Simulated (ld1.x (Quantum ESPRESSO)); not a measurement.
# What one change does to a pseudopotential (actinium (Ac), TM)

```json
{
  "Element": "Ac",
  "Generator": "ld1.x (Quantum ESPRESSO) 7.5",
  "Type": "norm-conserving Troullier–Martins (Kleinman–Bylander form)",
  "Functional": "PBEsol",
  "Relativity": "scalar-relativistic",
  "Frozen core": "[Xe] 4f14 5d10 6s2",
  "Valence charge": "9",
  "Reference configuration": "5f0 6p6 6d1 7s1.75 7p0.25",
  "Partial waves": "7s (bound): rc 2.75 bohr; 6p (bound): rc 2.20 bohr; 5f (bound, empty): rc 1.95 bohr; 6d (bound): rc 3.90 bohr",
  "Local potential": "the d channel",
  "Core correction": "none"
}
```

Occupied shells without a wave of their own: 7p. They enter only through the test configuration that unscreens the potential.

Change: wave 6p (bound): rc 2.20 bohr becomes 6p (bound): rc 1.40 bohr.

Cutoffs: the cutoffs (Ry, on a coarse ladder) from which the occupation-weighted sum of valence levels, in a spherical-Bessel basis at the reference potential, stays within 10 and 1 mRy of its value at 400 Ry; they do not see the model core or the augmentation charge, which bear on the density cutoff. Errors are all-electron minus pseudo energies relative to the spin-unpolarised reference configuration.

Question: Predict the effect on cutoff, ghosts and configuration errors.

Answer: The potential gets harder (35 Ry and 45 Ry → 160 Ry and 230 Ry); both files keep a bound ghost (s); of the 6 tests that both files solve, the error grows in 2 and shrinks in 2 by more than 15 % and 0.3 meV (median size 16.4 → 15.3 meV). A smaller radius makes the pseudo-wave follow the all-electron one further in, where it bends more sharply, so more plane waves are needed.

```csv
quantity,base,changed
"cutoff, loose",35 Ry,160 Ry
"cutoff, tight",45 Ry,230 Ry
loose cutoff by channel (10 mRy a level),"s 10 Ry, p 18 Ry, d 6 Ry","s 10 Ry, p 90 Ry, d 6 Ry"
bound ghosts,s,s
"tests counted (converged, no solver errors)",6 of 7,6 of 7
"error for 5f0 6p6 6d1 7s2 7p0, meV [ΔE -0.71 eV]",-7.8,-8.0
"error for 5f0 6p6 6d1 7s1 7p0, meV [ΔE 5.59 eV]",-20,-29
"error for 5f0 6p6 6d1 7s0 7p0, meV [ΔE 16.83 eV]",+13,-21
"error for 5f0 6p6 6d2 7s1 7p0, meV [ΔE 1.05 eV]",-22,-21
"error for 5f0 6p6 6d0 7s0 7p0, meV [ΔE 33.87 eV]",+21,-9.5
"error for 5f0 6p6 6d0 7s2 7p1, meV [ΔE 0.74 eV]",+6.8,-0.3
s: phases at 4.23 bohr within 0.05 rad from the reference energy up to (Ry; the scan ends near 5),n/a,n/a
p: phases at 4.23 bohr within 0.05 rad from the reference energy up to (Ry; the scan ends near 5),-0.0,-0.0
d: phases at 4.23 bohr within 0.05 rad from the reference energy up to (Ry; the scan ends near 5),1.0,1.0
f: phases at 4.23 bohr within 0.05 rad from the reference energy up to (Ry; the scan ends near 5),0.7,0.7
```

Base: The cutoffs count occupied waves only; the empty 5f level needs 60 Ry at the loose tolerance. Tests not counted: 5f1 6p6 6d0 7s2 7p0 (all-electron atom not converged, printed error +705 eV). ld1.x printed “convergence not achieved” for 4 of the counted tests; their residual had stalled under 1e-8, short of the target of 1e-14. Changed file: Tests not counted: 5f1 6p6 6d0 7s2 7p0 (all-electron atom not converged, printed error +704 eV). ld1.x printed “convergence not achieved” for 3 of the counted tests; their residual had stalled under 1e-8, short of the target of 1e-14. A true bound ghost makes a file unfit for plane-wave use even where its test errors are small: the radial tests pick states by their node count and pass the ghost by. Where a test does run into it, the solver fails or the error is huge.

Timing: of two timed runs behind this, the shorter took 5.4 s of wall time and the longer 5.5 s, on one thread (processor not recorded).
